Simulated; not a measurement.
`C[O][GeH]([SH])[O]C` + ethanol → `CC[O][GeH]([O]C)[O]C` + H₂S  (ligand exchange at a Ge–S bond)

Gas-phase electronic energies from the program, PBE0-D4/def2-TZVP geometries. CCSD(T)/CBS adds triple-zeta CCSD(T) − MP2 to the extrapolated MP2 energy (def2 sets, frozen cores). This one scheme is used for every species. Functionals use def2-TZVPP. For Ge outer-core shells are correlated without core-valence functions, which leaves a few kJ/mol of doubt a bond. Scalar relativity is left out up to krypton. One conformer a species, not always the lowest.

`C[O][GeH]([SH])[O]C`:

Z-matrix (Å, degrees):
```
C
O 1 1.412
H 1 1.096 2 112.0
H 1 1.092 2 107.7 3 119.2
H 1 1.097 2 111.9 3 -121.9
Ge 2 1.773 1 118.4 3 58.4
O 6 1.768 2 109.3 1 -58.0
S 6 2.206 2 102.8 1 -177.9
H 6 1.532 2 113.2 1 57.5
C 7 1.412 6 119.7 2 -62.5
H 8 1.344 6 90.7 2 10.0
H 10 1.096 7 111.8 6 65.8
H 10 1.092 7 107.7 6 -175.1
H 10 1.096 7 111.8 6 -56.0
```

`CCO`:

```xyz
9

C     0.419    0.320   -0.746
C    -0.592   -0.199    0.253
O     0.005   -0.896    1.327
H    -0.081    0.809   -1.586
H     1.030   -0.498   -1.134
H     1.086    1.055   -0.285
H    -1.262   -0.917   -0.225
H    -1.217    0.627    0.624
H     0.614   -0.301    1.771
```

`CC[O][GeH]([O]C)[O]C`:

```xyz
20

C    -3.093   -1.035   -0.148
C    -1.598   -0.918   -0.304
O    -1.249    0.461   -0.309
Ge    0.443    0.926   -0.339
O     1.306    0.318    1.082
C     0.998    0.847    2.351
O     1.187    0.091   -1.695
C     2.593    0.004   -1.792
H    -3.419   -0.581    0.791
H    -3.604   -0.528   -0.969
H    -3.394   -2.085   -0.148
H    -1.271   -1.387   -1.240
H    -1.087   -1.436    0.517
H     0.491    2.456   -0.412
H     1.712    0.438    3.070
H    -0.013    0.572    2.674
H     1.081    1.942    2.378
H     3.037   -0.444   -0.898
H     2.827   -0.626   -2.654
H     3.053    0.987   -1.955
```

H₂S:

```xyz
3

S    -0.382   -0.303    0.382
H    -0.119   -0.390   -0.930
H     0.502    0.692    0.548
```

Q: Is it downhill or uphill in electronic energy at CCSD(T)/CBS, and by how much? (An estimate is asked.)

A: the program gave: Uphill: ΔE = +7.7 kJ/mol.

Q: What do these levels give: PBE-D4, r2SCAN-D4, ωB97X-V, SCS-MP2/def2-TZVPP, SCS-MP2/def2-QZVPP, CCSD/CBS(def2)? (An estimate is asked.)

A: Computed: PBE-D4 20.6, r2SCAN-D4 12.3, ωB97X-V 7.2, SCS-MP2/def2-TZVPP 2.1, SCS-MP2/def2-QZVPP 4.0, CCSD/CBS(def2) 6.1 kJ/mol.

Largest T1 diagnostic among the species: 0.012.

In def2-TZVPP, CCSD(T) changes the Hartree–Fock value by +6.2 kJ/mol (the triples alone add +1.5 kJ/mol) and MP2 changes it by +9.5 kJ/mol.

Wall-clock times of runs on species here (3 to 20 atoms): PBE0-D4/def2-TZVPP single point (4 runs), 0.25 to 6 s each on 2 to 6 threads, plus one NVIDIA H100 GPU for 2 of the runs; wB97X-V/def2-TZVPP single point (4 runs), 0.45 to 5.5 s each on 2 to 6 threads, plus one NVIDIA H100 GPU for 2 of the runs; MP2/def2-QZVPP single point (3 runs), 8 to 15 s each on 2 to 6 threads, plus one NVIDIA H100 GPU for 2 of the runs; PBE0-D4/def2-TZVP vibrational analysis (2 runs), 2.9 to 63 s each on 2 threads. The processor was AMD EPYC 7R13 (where recorded). Some hosts and some GPUs were shared, and the program was a development build.
